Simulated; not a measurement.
`C[O][In]([F])[SH]` + H–F → `[F][In]([F])[SH]` + CH₃OH  (ligand exchange at the In–O bond)

Isolated molecules relaxed with PBE0-D4/def2-TZVP; ΔE leaves out vibrations. CCSD(T)/CBS is the MP2 limit (def2-TZVPP, def2-QZVPP) plus CCSD(T) − MP2 in def2-TZVPP, frozen cores. This one scheme is used for every species. DFT in def2-TZVPP. B3LYP here is the variant with VWN-RPA as its local correlation; programs differ in this. def2 core potentials past Kr. For In outer-core shells are correlated without core-valence functions, which leaves a few kJ/mol of doubt a bond. Each species was taken in one conformer, which may not be the lowest.

`C[O][In]([F])[SH]`:

```xyz
9

C     1.490    0.854    0.187
O     0.616   -0.208    0.503
In   -1.135   -0.397   -0.360
F    -1.434    0.985   -1.699
S    -2.763   -2.035    0.046
H     1.163    1.453   -0.671
H     1.590    1.525    1.048
H     2.480    0.447   -0.045
H    -2.007   -2.624    0.990
```

H–F:

Z-matrix (Å, degrees):
```
F
H 1 0.920
```

`[F][In]([F])[SH]`:

Cartesian coordinates in Å:
```
F 0.876 -1.167 1.459
In 0.102 0.311 0.482
F 0.071 1.932 1.528
S -0.691 0.114 -1.712
H -0.358 -1.189 -1.757
```

CH₃OH:

Cartesian coordinates in Å:
```
C 0.183 0.051 0.301
O -0.023 -0.297 -1.049
H 1.243 -0.097 0.511
H -0.392 -0.582 0.989
H -0.060 1.101 0.504
H -0.951 -0.176 -1.256
```

CCSD(T)/CBS gives -5.8 kcal/mol.

Question: Another level gave -8.4 kcal/mol. Which?
A. B3LYP/def2-TZVPP
B. BHLYP-D4/def2-TZVPP
C. SCS-MP2/def2-TZVPP
D. HF/def2-TZVPP

Answer: B. BHLYP-D4 -8.4, SCS-MP2/def2-TZVPP -6.2, B3LYP -9.5, HF/def2-TZVPP -11.1 kcal/mol.

Largest T1 diagnostic among the species: 0.016.

In def2-TZVPP, CCSD(T) changes the Hartree–Fock value by +5.3 kcal/mol (the triples alone add +0.7 kcal/mol) and MP2 changes it by +6.2 kcal/mol. The D4 term adds +1.4 kcal/mol with B3LYP and +0.8 kcal/mol with PBE0; it sums over pairs of atoms, weighted by their polarisabilities, and B3LYP, whose exchange is more repulsive, gets the larger term. At CCSD(T), def2-SVP lies −2.5 kcal/mol from the extrapolated value and def2-TZVPP −0.0 kcal/mol.

CCSD(T)/CBS has its own doubt, a few kJ/mol and more with outer-core shells, so smaller differences from it don't rank the levels.

Wall-clock times of runs on species here (2 to 9 atoms): CCSD(T)/def2-SVP single point (4 runs), 0.15 to 5.5 s each on 2 to 4 threads; PBE0-D4/def2-TZVPP single point (4 runs), 0.15 to 2.5 s each on 2 to 4 threads; PBE0-D4/def2-TZVP relaxation (4 runs), 0.76 s to 1.8 min each on 2 to 4 threads; MP2/def2-QZVPP single point (2 runs), 4.8 to 14 s each on 4 threads; PBE0-D4/def2-TZVP vibrational analysis (4 runs), 1.2 s to 2 min each on 2 to 4 threads; CCSD(T)/def2-QZVPP single point (2 runs), 0.75 to 87 s each on 2 threads. They ran on Arm Neoverse V2 or Intel Xeon at 2.8 GHz (where recorded). Some hosts were shared, so the times are rough. The program was a development build.
